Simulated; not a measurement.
Consider the ligand exchange at the Si–C bond: `FC[SiH2][SnH3]` + NH₃ → `N[SiH2][SnH3]` + `CF`.

Isolated molecules relaxed with PBE0-D4/def2-TZVP; ΔE leaves out vibrations. CBS: MP2 limit from def2 TZ/QZ plus the TZ coupled-cluster correction, frozen cores. This one scheme is used for every species. Functionals use def2-TZVPP. B3LYP here is the variant with VWN-RPA as its local correlation; programs differ in this. def2 core potentials past Kr. For Sn outer-core shells are correlated without core-valence functions, which leaves a few kJ/mol of doubt a bond. Each species was taken in one conformer, which may not be the lowest.

`FC[SiH2][SnH3]`:

Cartesian coordinates in Å:
```
F 1.133 -1.864 0.586
C 0.248 -1.717 -0.477
Si -0.935 -0.265 -0.149
Sn 0.415 1.808 0.517
H -0.296 -2.659 -0.599
H 0.833 -1.545 -1.387
H -1.897 -0.631 0.924
H -1.699 -0.022 -1.405
H 1.686 2.060 -0.597
H 1.086 1.636 2.075
H -0.576 3.199 0.512
```

NH₃:

Z-matrix (Å, degrees):
```
N
H 1 1.013
H 1 1.013 2 107.1
H 1 1.013 2 107.1 3 -114.5
```

`N[SiH2][SnH3]`:

```xyz
10

N     1.474    1.068   -0.426
Si   -0.192    0.974    0.006
Sn   -0.832   -1.503    0.172
H     2.156    0.537    0.091
H     1.861    1.950   -0.725
H    -0.971    1.644   -1.070
H    -0.570    1.645    1.288
H     0.321   -2.353    1.109
H    -0.893   -2.250   -1.363
H    -2.354   -1.712    0.920
```

`CF`:

Z-matrix (Å, degrees):
```
C
F 1 1.376
H 1 1.092 2 109.1
H 1 1.092 2 109.1 3 -120.0
H 1 1.092 2 109.1 3 120.0
```

| level | ΔE (kJ/mol) | difference from CCSD(T)/CBS |
| --- | --- | --- |
| PBE-D4 | -48.7 | 8.9 |
| r2SCAN-D4 | -55.5 | 2.1 |
| PBE0-D4 | -53.8 | 3.8 |
| B3LYP-D4 | -57.9 | -0.3 |
| ωB97X-V | -56.8 | 0.8 |
| ωB97M-V | -56.4 | 1.2 |
| B2PLYP | -60.7 | -3.1 |
| PBE | -49.8 | 7.8 |
| r2SCAN | -55.9 | 1.7 |
| PBE0 | -55.0 | 2.6 |
| B3LYP | -59.8 | -2.2 |
| HF/def2-TZVPP | -72.5 | -14.9 |
| MP2/def2-TZVPP | -61.5 | -3.9 |
| SCS-MP2/def2-TZVPP | -62.9 | -5.3 |
| CCSD/def2-TZVPP | -59.6 | -2.0 |
| CCSD(T)/def2-TZVPP | -57.3 | 0.3 |
| HF/def2-QZVPP | -73.4 | -15.8 |
| MP2/def2-QZVPP | -61.9 | -4.3 |
| SCS-MP2/def2-QZVPP | -63.4 | -5.8 |
| HF/CBS(def2) | -73.5 | -15.9 |
| MP2/CBS(def2) | -61.7 | -4.1 |
| CCSD/CBS(def2) | -59.8 | -2.2 |
| CCSD(T)/CBS | -57.6 | 0 |

Largest T1 diagnostic among the species: 0.013.

In def2-TZVPP, CCSD(T) changes the Hartree–Fock value by +15.1 kJ/mol (the triples alone add +2.2 kJ/mol) and MP2 changes it by +11.0 kJ/mol. From PBE to PBE0 (25 % exact exchange), in def2-TZVPP and without D4, ΔE moves by −5.2 kJ/mol.

CCSD(T)/CBS has its own doubt, a few kJ/mol and more with outer-core shells, so smaller differences from it don't rank the levels.

Wall times of runs on species here (4 to 11 atoms): PBE0-D4/def2-TZVPP single point (4 runs), 0.46 to 4.3 s each on 2 to 4 threads; B3LYP-D4/def2-TZVPP single point (4 runs), 0.8 to 7 s each on 2 to 4 threads; B97M-V/def2-TZVPP single point (3 runs), 1.2 to 15 s each on 2 threads; PBE0-D4/def2-TZVP vibrational analysis (3 runs), 7.5 s to 3.2 min each on 2 threads; PBE0-D4/def2-TZVP relaxation (4 runs), 2.4 to 74 s each on 2 to 4 threads; CCSD(T)/def2-TZVPP single point (4 runs), 1.5 s to 3.2 min each on 2 to 4 threads. They ran on various AMD EPYC and Arm Neoverse processors (where recorded). Some hosts were shared, so the times are rough. The program was a development build.
